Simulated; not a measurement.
A set of 12 reactions (ligand exchange), with CCSD(T)/CBS values in kJ/mol:

```csv
reaction,ΔE
`F[BH][SnH2][SiH3]` + `[OH][AlH2]` → `[AlH2][O][SnH2][SiH3]` + `BF`,-45.1
`[NH2][Ga]([Cl])[Cl]` + `CC(C)(C)O` → `CC(C)(C)[O][Ga]([Cl])[Cl]` + NH₃,-12.2
`NB(Cl)OC=S` + HCl → `NB(Cl)Cl` + `OC=S`,23.8
`[NH2][Mg][Cl]` + `CNC` → `C[N](C)[Mg][NH2]` + HCl,156.8
`[NH]=[Ta]([NH2])([OH])[OH]` + HCl → `[NH]=[Ta]([OH])([OH])[Cl]` + NH₃,-81.3
`NC[SiH2]S[SiH3]` + HCl → `[SiH3]S[SiH2]Cl` + CH₃NH₂,-107.1
`C[S][MgH]` + `[SiH3]N[SiH3]` → `[MgH][N]([SiH3])[SiH3]` + CH₃SH,10.6
`[OH][Al]([F])[TeH]` + `BO` → `B[O][Al]([OH])[F]` + H₂Te,-12.0
`C[Si](O)(O)Br` + `BO` → `BO[Si](C)(O)O` + HBr,0.3
`C[Si@@H](O)[Si@H](O)Cl` + H–F → `C[Si@H](O)[Si@H](O)F` + HCl,-39.6
`C[Se]B(C)F` + CH₃OH → `COB(C)F` + `C[SeH]`,-71.8
`CS[Si]N` + H₂S → `CS[Si]S` + NH₃,-1.8
```

Calculated with an electronic-structure code (gas phase, PBE0-D4/def2-TZVP geometries, no zero-point term in ΔE). CCSD(T)/CBS is the MP2 limit (def2-TZVPP, def2-QZVPP) plus CCSD(T) − MP2 in def2-TZVPP, frozen cores. This one scheme is used for every species. DFT in def2-TZVPP. B3LYP here is the variant with VWN-RPA as its local correlation; programs differ in this. def2 core potentials past Kr. For Br, Ga, Mg, Se, Sn, Ta, Te outer-core shells are correlated without core-valence functions, which leaves a few kJ/mol of doubt a bond. Scalar relativity is left out up to krypton. One conformer a species, not always the lowest.

(1) Give the mean, mean absolute and largest difference (level minus CCSD(T)/CBS, kJ/mol) for: PBE-D4, r2SCAN-D4, PBE0-D4, B3LYP-D4, ωB97X-V, ωB97M-V, PBE, B3LYP, HF/def2-TZVPP, MP2/def2-TZVPP, MP2/def2-QZVPP, SCS-MP2/def2-QZVPP, HF/CBS(def2), CCSD/CBS(def2). (Best estimate.)

The largest T1 diagnostic in the set is 0.018, for `[NH]=[Ta]([NH2])([OH])[OH]` (customary mark 0.02).

CCSD(T)/CBS is a level of theory with its own doubt, and the functionals carry their triple-zeta basis error, so these figures describe this set and don't rank the functionals.

Answers

(1) Computed: 
```csv
level,mean,mean absolute,largest
PBE-D4,2.9,7.8,15.9
r2SCAN-D4,-0.4,3.8,7.0
PBE0-D4,3.3,6.0,13.8
B3LYP-D4,-1.5,3.3,-8.9
ωB97X-V,0.4,3.6,8.4
ωB97M-V,0.5,3.6,-6.9
PBE,3.5,7.5,19.2
B3LYP,-0.7,6.6,11.9
HF/def2-TZVPP,-2.1,16.0,33.7
MP2/def2-TZVPP,-1.0,2.2,-6.0
MP2/def2-QZVPP,-0.7,2.9,-6.4
SCS-MP2/def2-QZVPP,-2.2,3.0,-8.6
HF/CBS(def2),-3.0,16.9,34.0
CCSD/CBS(def2),0.2,2.6,4.5
```

Wall-clock times of runs on species here (2 to 17 atoms): PBE-D4/def2-TZVPP single point (41 runs), 0.2 to 12 s each on 2 to 4 threads, plus one NVIDIA H100 GPU for 4 of the runs; wB97X-V/def2-TZVPP single point (41 runs), 0.4 to 20 s each on 2 to 4 threads, plus one NVIDIA H100 GPU for 4 of the runs; CCSD(T)/def2-TZVPP single point (41 runs), 0.25 s to 17 min each on 2 to 4 threads, plus one NVIDIA H100 GPU for 10 of the runs; PBE0-D4/def2-TZVP vibrational analysis (34 runs), 1.2 s to 5.4 min each on 2 to 4 threads, plus one NVIDIA H100 GPU for 2 of the runs. They ran on various AMD EPYC, Arm Neoverse and Intel Xeon processors (where recorded). Some hosts and some GPUs were shared, so the times are rough. The program was a development build.
